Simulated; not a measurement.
Correlation energies from several functionals, in hartree. Species: Ne [Ne]; Hs+ [Rn] 5f14 6d5 7s2. Method: non-relativistic Kohn-Sham, LDA (Slater exchange, Perdew-Wang correlation), spin-polarised, spherical densities, point nucleus; computed with a radial shooting solver on a logarithmic mesh with Libxc functionals. Every spin shell is full or empty, so the densities are truly spherical. Functionals are evaluated on that one density, not self-consistently.

| functional | Ne | Hs+ |
|---|---|---|
| PW92 | -0.73980 | -11.620 |
| Wigner | -0.51476 | -5.7303 |
| PBE | -0.34648 | -7.0224 |
| LYP | -0.38293 | -5.9413 |
| P86 | -0.38460 | -7.8567 |
| PW91 | -0.37790 | -7.5081 |
| AM05 | -0.66477 | -11.022 |
| OP (B88) | -0.37722 | -5.8529 |
| TPSS | -0.34985 | -7.0165 |
| revTPSS | -0.36075 | -7.0656 |

Run times: of two timed runs behind this, the shorter needed 0.16 s of wall time and the longer 0.53 s, on one thread (processor not recorded).
